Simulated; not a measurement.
`C[O][Ga]([CH3])[SH]` → `[CH2]` (triplet) + `C[O][GaH][SH]`  (formal loss of a carbene)

Calculated with an electronic-structure code (gas phase, PBE0-D4/def2-TZVP geometries, no zero-point term in ΔE). CCSD(T)/CBS is the MP2 limit (def2-TZVPP, def2-QZVPP) plus CCSD(T) − MP2 in def2-TZVPP, frozen cores. This one scheme is used for every species. DFT in def2-TZVPP. B3LYP here is the variant with VWN-RPA as its local correlation; programs differ in this. HSE06 is defined as in plane-wave codes. Triplets are unrestricted, without spin–orbit coupling. For Ga outer-core shells are correlated without core-valence functions, which leaves a few kJ/mol of doubt a bond. Scalar relativity is left out up to krypton. Each species was taken in one conformer, which may not be the lowest.

| level | ΔE (kcal/mol) |
| --- | --- |
| B3LYP-D4 | 110.9 |
| HSE06-D4 | 112.3 |
| ωB97M-V | 113.3 |
| B2PLYP | 111.0 |
| revPBE | 107.2 |
| HSE06 | 111.2 |
| HF/def2-TZVPP | 76.9 |
| HF/def2-QZVPP | 76.7 |

Question: What does CCSD(T)/CBS give? (Estimate.)

Answer: Computed: +114.0 kcal/mol. The listed levels differ from it by -3.1, -1.7, -0.7, -3.0, -6.8, -2.8, -37.1, -37.3 kcal/mol.

Largest T1 diagnostic among the species: 0.014.

The D4 term adds +2.0 kcal/mol with B3LYP and +1.1 kcal/mol with PBE0; it sums over pairs of atoms, weighted by their polarisabilities, and B3LYP, whose exchange is more repulsive, gets the larger term. From PBE to PBE0 (25 % exact exchange), in def2-TZVPP and without D4, ΔE moves by −1.7 kcal/mol. Leaving LDA and LC-ωPBE aside and taking each functional with its dispersion term where it has one, the values, not all of them listed here, spread over 8.2 kcal/mol, from r2SCAN0-D4 to ωB97X-V. LDA lies +16.1 kcal/mol from PBE without D4.

CCSD(T)/CBS has its own doubt, a few kJ/mol and more with outer-core shells, so smaller differences from it don't rank the levels.

Wall times of runs on species here (3 to 12 atoms): LC-wPBE/def2-TZVPP single point (3 runs), 0.55 to 18 s each on 2 to 4 threads, plus one NVIDIA H100 GPU for one of the runs; CCSD(T)/def2-QZVPP single point (2 runs), 5.5 s to 5.4 min each on 2 threads, plus one NVIDIA H100 GPU for one of the runs. The processor was AMD EPYC 7R13 (where recorded). Some hosts and some GPUs were shared, and the program was a development build.
